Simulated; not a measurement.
Total energies of `N[CH](F)[InH2]`.

Z-matrix (Å, degrees):
```
C
F 1 1.438
In 1 2.188 2 104.2
N 1 1.400 2 112.7 3 122.2
H 1 1.091 2 104.2 3 -119.4
H 3 1.722 1 122.2 2 -96.9
H 3 1.730 1 115.3 2 82.0
H 4 1.013 1 114.1 2 62.1
H 4 1.010 1 114.1 2 -65.5
```

Charge 0, multiplicity 1. Correlated methods include outer-core shells of In, which these sets cover unevenly. In: def2 effective core potential. Geometry: relaxed with PBE0-D4/def2-TZVP. It is one conformer, not always the lowest. Basis def2-TZVPP.

RPA on PBE orbitals: Hartree–Fock energy of these orbitals -383.84954 Eh, correlation -1.43491 Eh (frozen core).

```tsv
functional	energy without D4 (Eh)	D4 term (kJ/mol)
LDA (SPW92)	-384.10035	–
PBE	-385.67024	-14.7
revPBE	-385.87352	-44.9
r2SCAN	-385.85797	-3.5
B97M-V	-385.84211	–
PBE0	-385.67564	-12.4
r2SCANh	-385.83310	-3.7
r2SCAN0	-385.79725	-4.1
HSE06 (plane-wave form)	-385.66480	-11.6
BHLYP	-385.70559	-19.1
LC-ωPBE	-385.80742	–
ωB97X-V	-385.80220	–
ωB97M-V	-385.76042	–
PBE-QIDH	-385.44315	–
```

(1) Give the same for BLYP, B3LYP, CAM-B3LYP, B2PLYP. (Estimate.)

B3LYP takes the VWN-RPA correlation (the form of Gaussian; ORCA's B3LYP/G). HSE06 is the plane-wave form, built on full-range PBE exchange. The double hybrids freeze the cores in their second-order part.

## Answers

(1) The calculation gave: 
| functional | energy without D4 (Eh) | D4 term (kJ/mol) |
| --- | --- | --- |
| BLYP | -385.79266 | -32.5 |
| B3LYP | -385.95824 | -23.9 |
| CAM-B3LYP | -385.79539 | -12.6 |
| B2PLYP | -385.53288 | – |

LC-ωPBE has ω = 0.4 bohr⁻¹.

Wall-clock times of runs on this molecule (9 atoms): LC-wPBE/def2-TZVPP single point, 2.1 s; PBE0-D4/def2-TZVPP single point, 2.4 s; wB97X-V/def2-TZVPP single point, 6.5 s; wB97M-V/def2-TZVPP single point, 9 s; PBE0-D4/def2-TZVP relaxation, 32 s; PBE0-D4/def2-TZVP vibrational analysis, 1.7 min. They ran on 4 threads of Arm Neoverse V1. The hosts were shared with other jobs. The program was a development build.
